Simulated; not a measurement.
The numbers below are computed, except where a source is named.
Nb3+, configuration [Ar] 3d10 4s2 4p4 4d2 5d2 (not the ground configuration). Level of theory: scalar-relativistic Kohn-Sham, Wu-Cohen GGA, spin-polarised, spherical densities, point nucleus; open shells are filled with parallel spins first (spin-orbit coupling, left out, can overturn this in heavy ions) (a radial shooting solver on a logarithmic mesh with Libxc functionals).

X-ray form factor f0, the Fourier transform of the density (f0(0) = 38):

sin(theta)/lambda (1/angstrom)  f0 (electrons)
0.05                                    37.146
0.1                                     35.215
0.15                                    33.177
0.2                                     31.324
0.25                                    29.516
0.3                                     27.683
0.4                                     24.242
0.5                                     21.442
0.6                                     19.188
0.8                                     15.501
1                                       12.403
1.25                                     9.439
1.5                                      7.529
2                                        5.678

Run time: the calculation behind this took 0.3 s of wall time on one thread (processor not recorded).
